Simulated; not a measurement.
Results of a calculation; reference values are marked as such.
Sg4+, 102 electrons, occupied as [Rn] 5f14 6d2. Level of theory: non-relativistic Kohn-Sham, PBEsol, spin-unpolarised, spherical densities, point nucleus; relativity is left out, which matters for an element this heavy (a radial shooting solver on a logarithmic mesh with Libxc functionals).

Normalised radial functions P(r) = r R(r), r in bohr:

```
   r/bohr * 5p, o 6d (the largest magnitude, 1.53, reaches the edge; | marks zero, & curves that meet)
 0.001354                             &
 0.001576                             &
 0.001821                             &
 0.002119                             &
 0.002467                             &
 0.002872                             &
 0.003317                             o*
 0.003862                             o*
 0.004496                             o*
 0.005192                             o*
 0.006044                             o*
 0.007037                             o *
 0.008192                             o *
 0.009461                             o  *
  0.01101                             o   *
  0.01282                             o    *
  0.01481                             o    *
  0.01724                             o     *
  0.02007                             |o     *
  0.02336                             |o      *
  0.02698                             |o      *
  0.03141                             |o      *
  0.03657                             | o    *
  0.04223                             | o   *
  0.04916                             |  &
  0.05723                             *  o
  0.06663                         *   |  o
  0.07695                     *       |   o
  0.08958                  *          |  o
   0.1043                  *          | o
   0.1204                    *        |o
   0.1402                         *  o|
   0.1632                          o  |  *
     0.19                         o   |         *
   0.2195                        o    |              *
   0.2555                         o   |               *
   0.2974                           o |          *
   0.3435                             |o*
   0.3999                   *         |   o
   0.4655         *                   |     o
   0.5419   *                         |      o
   0.6259  *                          |     o
   0.7286      *                      |  o
   0.8482            *              o |
   0.9796                  *    o     |
     1.14                  o    *     |
    1.328               o          *  |
    1.546              o             *|
    1.785              o              *
    2.078                o            *
    2.419                   o         *
    2.794                      o      *
    3.252                        o    *
    3.786                           o *
    4.408                            o*
     5.09                             &
    5.926                             &
```

5p: eigenvalue -363.45 eV, 3 radial nodes at r = 0.0564, 0.154, 0.352 bohr, <r> = 0.622 bohr, 90 % of the charge inside 0.880 bohr. 6d: eigenvalue -41.916 eV, 3 radial nodes at r = 0.132, 0.335, 0.802 bohr, <r> = 1.84 bohr, 90 % of the charge inside 2.68 bohr.

Time and hardware: the calculation behind this needed 4.3 s of wall time on one thread (processor not recorded).
